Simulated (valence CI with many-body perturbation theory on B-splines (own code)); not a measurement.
**E1 transitions of Mc82+**

Computed by relativistic CI+MBPT: five valence electrons over a frozen Dirac-Fock core [Ar] 3d10, a basis of 9 s, 9 p, 8 d, 6 f, 3 g, 1 h functions for each j, with the one-electron correlation potential Σ1 (screened to all orders), the two-electron term Σ2, the three-electron term Σ3, Breit, model QED; selected single and double excitations, second order for the rest (own B-spline code, finite nucleus).

No measured spectrum was set against this ion. As an estimate, large intervals hold to a few tenths of a per cent, small ones and those within an open d or f shell to about a per cent. Among the levels kept, up to 620 cm⁻¹ of a level comes from second order outside the variational space, and about a tenth of that is noise between levels of different J, which matters for small intervals. The start configuration was taken from a lighter ion of the sequence.

Lines 51 to 100 of 233 in falling wavelength, among levels below 2007.7 eV, chosen from the strongest by gf and those to the six lowest levels. Wavelengths and rates use the calculated energies. Electric multipoles are in the length gauge, E1 and E2 with the static RPA response of the core. Weak lines are less certain than strong ones. Lines between different terms over intervals too small for the method are left out, as are lines whose strength nearly cancels. Where a level lies close to another of its J and parity, the split of strength between their lines is uncertain. The highest levels of a list are the least certain.

Levels are named by their leading jj configuration (3d3/2^4 stands for four electrons in 3d with j = 3/2), which in mixed levels can hold well under half, so a name can repeat and another be missing. Letters in brackets count levels of one name in rising energy.

| λ vac (nm) | Upper | Lower | A (s⁻¹) | S (a.u.) with core polarisation | S without |
| --- | --- | --- | --- | --- | --- |
| 4.111 | (4s^2 4p1/2 4p3/2 4d3/2) J=3/2 [a] | (4s^2 4p1/2 4p3/2^2) J=5/2 | 4.96e+10 | 6.81e-03 | 7.08e-03 |
| 4.083 | (4s^2 4p1/2 4d3/2 4d5/2) J=7/2 [a] | (4s^2 4p1/2 4p3/2 4d5/2) J=5/2 [a] | 2.33e+10 | 6.27e-03 | 6.50e-03 |
| 4.062 | (4s 4p1/2^2 4p3/2 4d3/2) J=3/2 [b] | (4s 4p1/2^2 4p3/2^2) J=3/2 | 7.18e+10 | 9.50e-03 | 9.89e-03 |
| 4.029 | (4s 4p1/2^2 4p3/2 4d3/2) J=5/2 [a] | (4s 4p1/2^2 4p3/2^2) J=5/2 | 3.97e+10 | 7.70e-03 | 7.99e-03 |
| 4.022 | (4s^2 4p1/2 4p3/2 4d3/2) J=5/2 [a] | (4s^2 4p1/2 4p3/2^2) J=3/2 | 1.95e+08 | 3.75e-05 | 3.97e-05 |
| 4.018 | (4s 4p1/2^2 4p3/2 4d3/2) J=3/2 [a] | (4s 4p1/2^2 4p3/2^2) J=5/2 | 8.48e+10 | 1.09e-02 | 1.13e-02 |
| 4.007 | (4s^2 4p1/2 4p3/2 4d3/2) J=7/2 | (4s^2 4p1/2 4p3/2^2) J=5/2 | 1.84e+10 | 4.67e-03 | 4.85e-03 |
| 3.994 | (4s^2 4p1/2 4p3/2 4d3/2) J=3/2 [a] | (4s^2 4p1/2 4p3/2^2) J=3/2 | 3.07e+10 | 3.86e-03 | 4.00e-03 |
| 3.993 | (4s^2 4p1/2 4p3/2 4f5/2) J=7/2 [a] | (4s^2 4p1/2 4p3/2 4d5/2) J=7/2 [b] | 2.72e+10 | 6.85e-03 | 7.10e-03 |
| 3.992 | (4s^2 4p1/2 4p3/2 4d3/2) J=1/2 [a] | (4s^2 4p1/2 4p3/2^2) J=3/2 | 3.50e+10 | 2.20e-03 | 2.28e-03 |
| 3.992 | (4s^2 4p1/2 4d3/2 4d5/2) J=7/2 [a] | (4s^2 4p1/2 4p3/2 4d5/2) J=9/2 | 2.29e+10 | 5.75e-03 | 5.97e-03 |
| 3.985 | (4s 4p1/2^2 4d3/2^2) J=1/2 | (4s 4p1/2^2 4p3/2 4d3/2) J=3/2 [b] | 7.49e+10 | 4.68e-03 | 4.86e-03 |
| 3.984 | (4s^2 4p1/2^2 4d3/2) J=3/2 | (4s^2 4p1/2^2 4p3/2) J=3/2 | 8.36e+10 | 1.04e-02 | 1.08e-02 |
| 3.960 | (4s 4p1/2^2 4d3/2^2) J=3/2 | (4s 4p1/2^2 4p3/2 4d3/2) J=3/2 [a] | 6.97e+10 | 8.54e-03 | 8.88e-03 |
| 3.949 | (4s 4p1/2^2 4d3/2^2) J=5/2 | (4s 4p1/2^2 4p3/2 4d3/2) J=7/2 | 5.27e+10 | 9.61e-03 | 9.99e-03 |
| 3.949 | (4s^2 4p1/2 4d3/2 4d5/2) J=9/2 | (4s^2 4p1/2 4p3/2 4d5/2) J=9/2 | 8.44e+10 | 2.57e-02 | 2.66e-02 |
| 3.922 | (4s^2 4p1/2 4d3/2^2) J=5/2 | (4s^2 4p1/2 4p3/2 4d3/2) J=3/2 [a] | 3.60e+10 | 6.43e-03 | 6.66e-03 |
| 3.896 | (4s 4p1/2^2 4p3/2 4d3/2) J=7/2 | (4s 4p1/2^2 4p3/2^2) J=5/2 | 2.66e+10 | 6.21e-03 | 6.47e-03 |
| 3.896 | (4s^2 4p1/2 4d3/2^2) J=5/2 | (4s^2 4p1/2 4p3/2 4d3/2) J=5/2 [a] | 5.00e+10 | 8.75e-03 | 9.10e-03 |
| 3.832 | (4s^2 4p1/2 4d3/2^2) J=3/2 | (4s^2 4p1/2 4p3/2 4d3/2) J=5/2 [b] | 4.26e+10 | 4.74e-03 | 4.93e-03 |
| 3.822 | (4s 4p1/2^2 4d3/2^2) J=5/2 | (4s 4p1/2^2 4p3/2 4d3/2) J=5/2 [a] | 6.23e+10 | 1.03e-02 | 1.07e-02 |
| 3.767 | (4s^2 4p1/2^2 4f5/2) J=5/2 | (4s^2 4p1/2^2 4d5/2) J=5/2 | 3.00e+10 | 4.75e-03 | 4.91e-03 |
| 3.581 | (4s^2 4p1/2 4p3/2 4d3/2) J=5/2 [b] | (4s^2 4p1/2 4p3/2^2) J=3/2 | 1.58e+10 | 2.15e-03 | 2.23e-03 |
| 3.542 | (4s^2 4p1/2 4p3/2 4f5/2) J=7/2 [b] | (4s^2 4p1/2 4p3/2 4d5/2) J=7/2 [a] | 4.20e+10 | 7.37e-03 | 7.61e-03 |
| 3.537 | (4s^2 4p1/2 4p3/2 4d3/2) J=3/2 [b] | (4s^2 4p1/2 4p3/2^2) J=3/2 | 4.87e+09 | 4.25e-04 | 4.36e-04 |
| 3.522 | (4s^2 4p1/2 4p3/2 4d3/2) J=1/2 [b] | (4s^2 4p1/2 4p3/2^2) J=3/2 | 6.67e+10 | 2.88e-03 | 2.99e-03 |
| 3.125 | (4s^2 4p1/2^2 4f7/2) J=7/2 | (4s^2 4p1/2^2 4d5/2) J=5/2 | 8.31e+11 | 1.00e-01 | 1.03e-01 |
| 3.032 | (4s 4p1/2^2 4p3/2^2) J=5/2 | (4s^2 4p1/2^2 4f7/2) J=7/2 | 1.33e+08 | 1.09e-05 | 1.15e-05 |
| 2.602 | (4s 4p1/2^2 4p3/2^2) J=5/2 | (4s^2 4p1/2^2 4f5/2) J=5/2 | 1.92e+08 | 1.00e-05 | 1.05e-05 |
| 2.497 | (4s^2 4p1/2 4p3/2 4d3/2) J=5/2 [a] | (4s^2 4p1/2^2 4f7/2) J=7/2 | 8.84e+06 | 4.07e-07 | 4.24e-07 |
| 2.489 | (4s 4p1/2^2 4p3/2 4d5/2) J=3/2 [a] | (4s 4p1/2^2 4p3/2^2) J=3/2 | 1.07e+12 | 3.24e-02 | 3.36e-02 |
| 2.482 | (4s 4p1/2^2 4p3/2 4d5/2) J=3/2 [a] | (4s 4p1/2^2 4p3/2^2) J=1/2 | 2.48e+11 | 7.47e-03 | 7.74e-03 |
| 2.465 | (4s^2 4p1/2 4p3/2 4f5/2) J=5/2 [a] | (4s^2 4p1/2 4p3/2 4d3/2) J=5/2 [b] | 8.72e+10 | 3.86e-03 | 4.01e-03 |
| 2.458 | (4s^2 4p1/2 4d3/2 4d5/2) J=7/2 [a] | (4s^2 4p1/2 4p3/2 4d3/2) J=7/2 | 6.50e+11 | 3.81e-02 | 3.95e-02 |
| 2.450 | (4s 4p1/2^2 4p3/2^2) J=3/2 | (4s^2 4p1/2^2 4f5/2) J=5/2 | 7.50e+07 | 2.18e-06 | 2.31e-06 |
| 2.448 | (4s^2 4p1/2 4p3/2 4d3/2) J=7/2 | (4s^2 4p1/2^2 4f7/2) J=7/2 | 7.84e+07 | 4.54e-06 | 4.78e-06 |
| 2.447 | (4s^2 4p1/2 4p3/2 4d5/2) J=3/2 [a] | (4s^2 4p1/2 4p3/2^2) J=5/2 | 1.88e+11 | 5.43e-03 | 5.64e-03 |
| 2.441 | (4s^2 4p1/2 4d3/2 4d5/2) J=5/2 [a] | (4s^2 4p1/2 4p3/2 4d3/2) J=7/2 | 7.79e+10 | 3.36e-03 | 3.48e-03 |
| 2.441 | (4s^2 4p1/2 4d3/2 4d5/2) J=9/2 | (4s^2 4p1/2 4p3/2 4d3/2) J=7/2 | 4.20e+11 | 3.01e-02 | 3.12e-02 |
| 2.439 | (4s^2 4p1/2 4p3/2 4f5/2) J=5/2 [b] | (4s^2 4p1/2 4p3/2 4d3/2) J=5/2 [b] | 6.53e+11 | 2.81e-02 | 2.91e-02 |
| 2.430 | (4s^2 4p1/2 4p3/2 4d5/2) J=5/2 [a] | (4s^2 4p1/2 4p3/2^2) J=5/2 | 1.29e+12 | 5.50e-02 | 5.70e-02 |
| 2.410 | (4s^2 4p1/2 4d3/2 4d5/2) J=7/2 [a] | (4s^2 4p1/2 4p3/2 4d3/2) J=5/2 [a] | 5.73e+11 | 3.17e-02 | 3.28e-02 |
| 2.405 | (4s^2 4p1/2 4p3/2 4d5/2) J=3/2 [a] | (4s^2 4p1/2 4p3/2^2) J=3/2 | 1.64e+12 | 4.49e-02 | 4.66e-02 |
| 2.404 | (4s^2 4p1/2 4d3/2 4d5/2) J=5/2 [a] | (4s^2 4p1/2 4p3/2 4d3/2) J=3/2 [a] | 4.77e+11 | 1.96e-02 | 2.03e-02 |
| 2.404 | (4s^2 4p1/2 4p3/2 4f5/2) J=3/2 [b] | (4s^2 4p1/2 4p3/2 4d3/2) J=3/2 [b] | 1.30e+12 | 3.57e-02 | 3.71e-02 |
| 2.401 | (4s 4p1/2^2 4p3/2 4d5/2) J=5/2 [a] | (4s 4p1/2^2 4p3/2^2) J=5/2 | 1.77e+12 | 7.28e-02 | 7.54e-02 |
| 2.396 | (4s 4p1/2^2 4p3/2 4d5/2) J=1/2 | (4s 4p1/2^2 4p3/2^2) J=3/2 | 2.21e+11 | 3.00e-03 | 3.11e-03 |
| 2.394 | (4s^2 4p1/2 4d3/2 4d5/2) J=5/2 [a] | (4s^2 4p1/2 4p3/2 4d3/2) J=5/2 [a] | 1.27e+12 | 5.15e-02 | 5.34e-02 |
| 2.390 | (4s 4p1/2^2 4p3/2 4d5/2) J=1/2 | (4s 4p1/2^2 4p3/2^2) J=1/2 | 2.65e+12 | 3.57e-02 | 3.71e-02 |
| 2.389 | (4s^2 4p1/2 4p3/2 4d5/2) J=5/2 [a] | (4s^2 4p1/2 4p3/2^2) J=3/2 | 4.47e+11 | 1.81e-02 | 1.87e-02 |

The run behind this took 3.9 min on one thread of Arm Neoverse V1. The host was shared with other jobs.
